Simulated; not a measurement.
Input:

Input:
```yaml
crystal:
  periodic: [false, false, false]
  atoms:
    - {symbol: Au, position_ang: [-0.00000000, -0.00000000, -0.13274140]}
    - {symbol: C, position_ang: [0.00000000, 0.00000000, 1.74776176]}
basis:
  gaussian:
    orbitals: def2-TZVPP
magnetization: {spin_polarized: true, initial_magnetization: 1}
correlation: {method: ccsd_t, electrons: outside_noble_gas}
```

Task: What final total energy does it print?

Result: -173.01649 Eh (CCSD(T)/def2-TZVPP). The basis has 87 functions.

The spin state was set by rule; other spins were not relaxed.

The determinant is spin-contaminated: <S^2> is 1.30 against 0.75 for a pure state.
